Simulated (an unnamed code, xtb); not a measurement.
Relative energy of two structures of C5H12AlB

We compare a, a singlet given by its coordinates, with b, a singlet given by its coordinates. Both are isolated molecules in the gas phase, relaxed with PBE-D3(BJ)/def2-SVP.

a (Å):

```xyz
19

C    -0.8536   -0.8421    1.0458
C    -0.8786   -1.3999   -0.3801
C    -0.4614   -0.4749   -1.5401
C     1.0218   -0.0659   -1.5441
C     1.3937    0.9606   -0.4545
Al    0.6298    0.5341    1.3061
B    -0.4145   -1.5974    2.2693
H     0.2438   -2.6229    2.1559
H    -0.5969   -1.1365    3.3860
H    -1.6010   -0.0192    1.2185
H    -0.2446   -2.3132   -0.4033
H    -1.9143   -1.7559   -0.5778
H    -0.6945   -0.9959   -2.4929
H    -1.0973    0.4417   -1.5397
H     1.6375   -0.9850   -1.4175
H     1.2868    0.3299   -2.5494
H     2.4937    1.1177   -0.3959
H     0.9839    1.9649   -0.7225
H     0.8828    1.3720    2.6416
```

Close contacts (Å): C1–C2 1.53, C1–Al6 2.04, C1–B7 1.50, C2–C3 1.54, C3–C4 1.54, C4–C5 1.54, C5–Al6 1.97, Al6–B7 2.56, C1–H10 1.12, C2–H11 1.11, C2–H12 1.11, C3–H13 1.11, C3–H14 1.12, C4–H15 1.11, C4–H16 1.11, C5–H17 1.11, C5–H18 1.12, Al6–H19 1.60.

b (Å):

```xyz
19

C    -0.7137    1.5006    0.1017
C     0.0891    0.1708   -0.2030
C    -0.0412   -0.3623   -1.6375
C    -1.5124   -0.7328   -1.9606
C    -2.2087   -1.4860   -0.8022
Al   -1.3651   -0.6918    0.7992
B     0.7872    1.9167    0.0069
H     1.4397    2.0341    1.0290
H     1.2381    2.2769   -1.0628
H    -1.2068    1.5919    1.0997
H    -1.3810    1.7852   -0.7277
H     1.1085    0.1463    0.2670
H     0.3366    0.3644   -2.3891
H     0.5980   -1.2674   -1.7260
H    -2.0756    0.2037   -2.1654
H    -1.5438   -1.3076   -2.9114
H    -3.3133   -1.4706   -0.8909
H    -1.9173   -2.5632   -0.8048
H    -1.5792   -0.7018    2.3792
```

Close contacts (Å): C1–C2 1.58, C1–Al6 2.39, C1–B7 1.56, C2–C3 1.54, C2–Al6 1.97, C2–B7 1.89, C3–C4 1.55, C4–C5 1.55, C5–Al6 1.98, C1–H10 1.12, C1–H11 1.10, C2–H12 1.12, C3–H13 1.11, C3–H14 1.11, C4–H15 1.11, C4–H16 1.11, C5–H17 1.11, C5–H18 1.12.

Task: Estimate E(b) − E(a) at the level CCSD(T)/def2-SVP + ΔMP2/def2-TZVPP.

Result: Calculated at CCSD(T)/def2-SVP + ΔMP2/def2-TZVPP: E(b) − E(a) = +57.4 kJ/mol, so structure a lies lower.

Level by level:

```tsv
level	geometry	E(b) − E(a) (kJ/mol)	departure from the last row (kJ/mol)	job, with rough time for the two
PBE-D3(BJ)/def2-SVP	PBE-D3(BJ)/def2-SVP	+50.0	−7.5	optimisation, 58 s
HF/def2-SVP	PBE-D3(BJ)/def2-SVP	+92.8	+35.3	part of the CCSD(T) run
MP2/def2-SVP	PBE-D3(BJ)/def2-SVP	+54.4	−3.1	part of the CCSD(T) run
CCSD(T)/def2-SVP	PBE-D3(BJ)/def2-SVP	+64.5	+7.1	single point
CCSD(T)/def2-SVP + ΔMP2/def2-TZVPP	PBE-D3(BJ)/def2-SVP	+57.4		single point, 2 min
```

The levels shown agree on the order. The largest departure from CCSD(T)/def2-SVP + ΔMP2/def2-TZVPP is that of HF/def2-SVP, 35.3 kJ/mol. Levels run at GFN2-xTB geometries aren't shown. The last row adds to CCSD(T) the change of the MP2 difference between the two basis sets, here −7.1 kJ/mol.

With thermal terms from frequencies at re-optimised GFN2-xTB minima (ideal gas, soft modes damped towards free rotors, one conformer each, 298.15 K, 1 atm): the zero-point term adds −0.3 kJ/mol; ΔH is +56.8 and ΔG +57.5 kJ/mol.

The correlated steps freeze 11 core orbitals. Programs: unnamed code, xtb 6.7.1; the last row on 4 threads of Arm Neoverse V1 on a shared host.
